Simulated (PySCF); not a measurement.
## Trend along the sixth-period p block: MH molecules

CCSD(T) with triple-zeta basis sets in PySCF, for the lowest determinant that a PBE0 search found; no spin–orbit coupling. De refers to high-spin ground-configuration atoms.

```csv
M,basis,"reference, frozen orbitals",state (unpaired electrons),Re (Å),ωe (cm⁻¹),De (eV)
Tl,def2-TZVPP,"RHF, 4",singlet (closed shell),1.900,1380,2.56
Pb,def2-TZVPP,"UHF, 4",doublet (π ↑),1.845,1603,2.46
Bi,def2-TZVPP,"UHF, 4",triplet (π ↑↑),1.792,1790,2.33
At,x2c-TZVPPall,"RHF, 34",singlet (closed shell),1.693,2159,3.12
```

The shortest bond is that of HAt (1.693 Å), the longest that of TlH (1.900 Å).

The rows differ in basis set, which adds steps of its own.

The state changes along the series, so neighbouring rows are not always alike in their bonding.

Correlated steps freeze the inner cores (4 to 34 orbitals); shallow outer-core shells are correlated. These are scalar-relativistic numbers at best; spin–orbit coupling would shift them, the dissociation energy most. Where the molecule has an RHF reference, its open-shell atoms are computed with UHF. States were picked by a PBE0 search and need not be the measured ground states.
